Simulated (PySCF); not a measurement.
Rf⁸²⁺: ionisation energy

Rf⁸²⁺ [Ar] 3d4 (5D) → Rf⁸³⁺ [Ar] 3d3 (4F), as a difference of total energies. All numbers are calculated (PySCF 2.14, scalar relativity by spin-free X2C-1e, in an even-tempered Gaussian basis (16 s from 31 bohr⁻², ratio 2.5; 13 p from 40 bohr⁻², ratio 2.5; 7 d from 40 bohr⁻², ratio 2.5; 4 f from 140 bohr⁻², ratio 2.7; 3 g from 220 bohr⁻², ratio 2.7)). Correlated levels: outer shells: [Ne] frozen; virtual orbitals above 40 to 60 times the deepest correlated orbital energy dropped. The calculations carry no spin-orbit coupling.

| method | ionisation energy (eV) |
| --- | --- |
| UHF | 11568.0 |
| LDA | 11564.2 |
| PBE | 11563.2 |
| PBE0 | 11564.9 |
| r2SCAN | 11563.4 |
| M06-L | 11567.0 |
| B97-3 | 11565.4 |
| MP2 (outer shells) | 11568.5 |
| SCS-MP2 (outer shells) | 11568.0 |

Spin-orbit coupling is strong in these open shells (close to jj coupling). The scalar numbers leave it out and a first-order estimate fails, so it can dominate the gap to the real levels.

Breit and QED terms and the two-electron picture change are absent.

For comparison: 11750 ± 170 eV (theoretical estimate listed by NIST; NIST Atomic Spectra Database, ionization energies).
